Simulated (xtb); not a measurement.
xtb input (GFN2-xTB):

```bash
xtb mol.xyz --gfn 2 --ohess tight --chrg 0 --uhf 0
```
mol.xyz:
```
18

C      2.64206380     0.28929582     0.61045194
C      1.34071836     0.65645703    -0.14992288
C      0.40881538    -0.48998454    -0.35155200
C     -0.81566880    -0.13072857    -1.11251806
C     -2.07542760    -0.06902790    -0.71717542
C     -2.52863400    -0.35373557     0.67301762
H      3.28035436     1.20808399     0.74755883
H      2.36239470    -0.09826424     1.60499760
H      3.20336038    -0.45249867     0.08683011
H      0.82024833     1.46554244     0.41029785
H      1.64816199     1.11770530    -1.10902667
H      0.17927795    -0.98961654     0.60013564
H      0.98187238    -1.27689256    -0.98597076
H     -0.64360694     0.08753303    -2.21413805
H     -2.86250985     0.26116278    -1.36193898
H     -1.75483922    -0.55225146     1.39732314
H     -3.09524512     0.52033383     1.07213719
H     -3.19726349    -1.23841046     0.74275345
```

Output:

```
-----------------------------------------------------------
     |                   =====================                   |
     |                           x T B                           |
     |                   =====================                   |
     |                         S. Grimme                         |
     |          Mulliken Center for Theoretical Chemistry        |
     |                    University of Bonn                     |
      -----------------------------------------------------------

   xtb is free software: you can redistribute it and/or modify it under
   the terms of the GNU Lesser General Public License as published by
   the Free Software Foundation, either version 3 of the License, or
   (at your option) any later version.

   xtb is distributed in the hope that it will be useful,
   but WITHOUT ANY WARRANTY; without even the implied warranty of
   MERCHANTABILITY or FITNESS FOR A PARTICULAR PURPOSE.  See the
   GNU Lesser General Public License for more details.

   Cite this work as:
   * C. Bannwarth, E. Caldeweyher, S. Ehlert, A. Hansen, P. Pracht,
     J. Seibert, S. Spicher, S. Grimme, WIREs Comput. Mol. Sci., 2020, 11,
     e01493. DOI: 10.1002/wcms.1493

   for GFN2-xTB:
   * C. Bannwarth, S. Ehlert and S. Grimme., J. Chem. Theory Comput., 2019,
     15, 1652-1671. DOI: 10.1021/acs.jctc.8b01176
   for GFN1-xTB:
   * S. Grimme, C. Bannwarth, P. Shushkov, J. Chem. Theory Comput., 2017,
     13, 1989-2009. DOI: 10.1021/acs.jctc.7b00118
   for GFN0-xTB:
   * P. Pracht, E. Caldeweyher, S. Ehlert, S. Grimme, ChemRxiv, 2019, preprint.
     DOI: 10.26434/chemrxiv.8326202.v1
   for GFN-FF:
   * S. Spicher and S. Grimme, Angew. Chem. Int. Ed., 2020, 59, 15665-15673.
     DOI: 10.1002/anie.202004239

   for ALPB and GBSA implicit solvation:
   * S. Ehlert, M. Stahn, S. Spicher, S. Grimme, J. Chem. Theory Comput.,
     2021, 17, 4250-4261. DOI: 10.1021/acs.jctc.1c00471

   for ddCOSMO and CPCM-X implicit solvation:
   * M. Stahn, S. Ehlert, S. Grimme, J. Phys. Chem. A,
     2023, XX, XXXX-XXXX. DOI: 10.1021/acs.jpca.3c04382

   for DFT-D4:
   * E. Caldeweyher, C. Bannwarth and S. Grimme, J. Chem. Phys., 2017,
     147, 034112. DOI: 10.1063/1.4993215
   * E. Caldeweyher, S. Ehlert, A. Hansen, H. Neugebauer, S. Spicher,
     C. Bannwarth and S. Grimme, J. Chem. Phys., 2019, 150, 154122.
     DOI: 10.1063/1.5090222
   * E. Caldeweyher, J.-M. Mewes, S. Ehlert and S. Grimme, Phys. Chem. Chem. Phys.
     2020, 22, 8499-8512. DOI: 10.1039/D0CP00502A

   for sTDA-xTB:
   * S. Grimme and C. Bannwarth, J. Chem. Phys., 2016, 145, 054103.
     DOI: 10.1063/1.4959605

   in the mass-spec context:
   * V. Asgeirsson, C. Bauer and S. Grimme, Chem. Sci., 2017, 8, 4879.
[...]

           -------------------------------------------------
          |               Frequency Printout                |
           -------------------------------------------------
 projected vibrational frequencies (cm⁻¹)
eigval :       -0.00    -0.00    -0.00    -0.00     0.00     0.00
eigval :       20.58    81.45    86.78   196.78   228.99   291.11
eigval :      360.38   462.70   558.83   752.48   786.08   894.36
eigval :      930.19   943.84   959.20  1034.49  1045.12  1064.70
eigval :     1092.49  1115.92  1148.34  1227.34  1270.95  1275.44
eigval :     1288.21  1348.31  1372.38  1405.89  1415.80  1477.68
eigval :     1481.33  1496.27  1498.00  1504.71  1507.06  1741.71
eigval :     2950.65  2968.80  2982.61  2992.84  3000.44  3009.51
eigval :     3027.33  3030.07  3034.00  3035.69  3049.01  3062.74
 reduced masses (amu)
   1:  9.76   2: 10.17   3:  8.56   4: 10.11   5:  9.97   6:  9.33   7:  7.74   8:  7.16
   9:  1.28  10:  8.33  11:  2.21  12:  8.07  13:  8.65  14:  8.88  15:  7.85  16:  3.19
  17:  2.14  18:  3.78  19:  5.94  20:  2.94  21:  7.00  22:  6.10  23:  4.56  24:  5.12
  25:  8.47  26:  7.34  27:  7.13  28:  4.36  29:  3.50  30:  2.10  31:  2.26  32:  4.45
  33:  4.39  34:  3.81  35:  3.16  36:  1.63  37:  1.87  38:  1.83  39:  1.83  40:  1.53
  41:  1.64  42: 11.55  43:  1.79  44:  1.93  45:  1.51  46:  1.91  47:  1.67  48:  1.54
  49:  1.95  50:  1.89  51:  1.73  52:  1.30  53:  1.83  54:  1.75
 IR intensities (km·mol⁻¹)
   1:  0.01   2:  0.02   3:  0.03   4:  0.00   5:  0.01   6:  0.02   7:  0.17   8:  0.03
   9:  0.38  10:  0.08  11:  0.02  12:  0.21  13:  0.13  14:  0.64  15:  4.51  16: 14.60
  17:  5.79  18:  1.56  19:  5.51  20:  0.21  21:  9.49  22: 11.15  23:  1.53  24:  8.39
  25:  0.88  26:  4.41  27:  0.04  28:  0.19  29:  0.58  30:  0.24  31:  0.96  32:  1.53
  33: 18.63  34: 10.55  35:  0.82  36:  2.59  37:  1.82  38:  1.74  39:  0.24  40:  2.54
  41:  1.30  42:  7.02  43: 22.59  44: 45.75  45: 30.50  46: 37.10  47: 27.62  48: 32.97
  49: 54.80  50: 54.55  51: 32.82  52: 28.16  53: 58.82  54: 82.10
 Raman intensities (Ä⁴*amu⁻¹)
   1:  0.00   2:  0.00   3:  0.00   4:  0.00   5:  0.00   6:  0.00   7:  0.00   8:  0.00
   9:  0.00  10:  0.00  11:  0.00  12:  0.00  13:  0.00  14:  0.00  15:  0.00  16:  0.00
  17:  0.00  18:  0.00  19:  0.00  20:  0.00  21:  0.00  22:  0.00  23:  0.00  24:  0.00
  25:  0.00  26:  0.00  27:  0.00  28:  0.00  29:  0.00  30:  0.00  31:  0.00  32:  0.00
  33:  0.00  34:  0.00  35:  0.00  36:  0.00  37:  0.00  38:  0.00  39:  0.00  40:  0.00
  41:  0.00  42:  0.00  43:  0.00  44:  0.00  45:  0.00  46:  0.00  47:  0.00  48:  0.00
  49:  0.00  50:  0.00  51:  0.00  52:  0.00  53:  0.00  54:  0.00
 output can be read by thermo (or use thermo option).
 writing <g98.out> molden fake output.
 recommended (thermochemical) frequency scaling factor: 1.0
           -------------------------------------------------
          |             Thermodynamic Functions             |
           -------------------------------------------------

c1  symmetry found (for desy threshold:  0.10E+00) used in thermo

          ...................................................
          :                      SETUP                      :
          :.................................................:
          :  # frequencies                          48      :
          :  # imaginary freq.                       0      :
          :  linear?                             false      :
          :  only rotor calc.                    false      :
          :  symmetry                               c1      :
          :  rotational number                       1      :
          :  scaling factor                  1.0000000      :
          :  rotor cutoff                   50.0000000 cm⁻¹ :
Note: The following floating-point exceptions are signalling: IEEE_UNDERFLOW_FLAG IEEE_DENORMAL
normal termination of xtb
          :  imag. cutoff                  -20.0000000 cm⁻¹ :
          :.................................................:

    mode    ω/cm⁻¹     T·S(HO)/kcal·mol⁻¹    T·S(FR)/kcal·mol⁻¹   T·S(vib)
   ------------------------------------------------------------------------
       1     20.58    -1.96116 (  2.79%)    -1.31860 ( 97.21%)    -1.33651
       2     81.45    -1.14958 ( 87.56%)    -0.91176 ( 12.44%)    -1.12000
       3     86.78    -1.11248 ( 90.08%)    -0.89297 (  9.92%)    -1.09069
       4    196.78    -0.64490 ( 99.58%)    -0.65058 (  0.42%)    -0.64493
       5    228.99    -0.56255 ( 99.77%)    -0.60568 (  0.23%)    -0.56265
       6    291.11    -0.43754 ( 99.91%)    -0.53460 (  0.09%)    -0.43763
   ------------------------------------------------------------------------

   temp. (K)  partition function   enthalpy   heat capacity  entropy
                                   cal/mol     cal/K/mol   cal/K/mol   J/K/mol
 298.15  VIB   519.                 3373.046     20.681     21.469
         ROT  0.204E+06              888.752      2.981     27.278
         INT  0.106E+09             4261.799     23.661     48.747
         TR   0.747E+27             1481.254      4.968     39.186
         TOT                        5743.0528    28.6296    87.9333   367.9130

       T/K    H(0)-H(T)+PV         H(T)/Eh          T*S/Eh         G(T)/Eh
   ------------------------------------------------------------------------
    298.15    0.915214E-02    0.172063E+00    0.417800E-01    0.130283E+00
   ------------------------------------------------------------------------

         :::::::::::::::::::::::::::::::::::::::::::::::::::::
         ::                  THERMODYNAMIC                  ::
         :::::::::::::::::::::::::::::::::::::::::::::::::::::
         :: total free energy         -18.808301083339 Eh   ::
         ::.................................................::
         :: total energy              -18.938583995108 Eh   ::
         :: zero point energy           0.162910733852 Eh   ::
         :: G(RRHO) w/o ZPVE           -0.032627822083 Eh   ::
         :: G(RRHO) contrib.            0.130282911769 Eh   ::
         :::::::::::::::::::::::::::::::::::::::::::::::::::::

optimized geometry written to: xtbopt.xyz

           -------------------------------------------------
          | TOTAL ENERGY              -18.938583995108 Eh   |
          | TOTAL ENTHALPY            -18.766521124100 Eh   |
          | TOTAL FREE ENERGY         -18.808301083339 Eh   |
          | GRADIENT NORM               0.000243273691 Eh/α |
          | HOMO-LUMO GAP               5.232390452887 eV   |
           -------------------------------------------------

------------------------------------------------------------------------
------------------------------------------------------------------------
 total:
 SCF:
 ANC optimizer:
 analytical hessian:
```
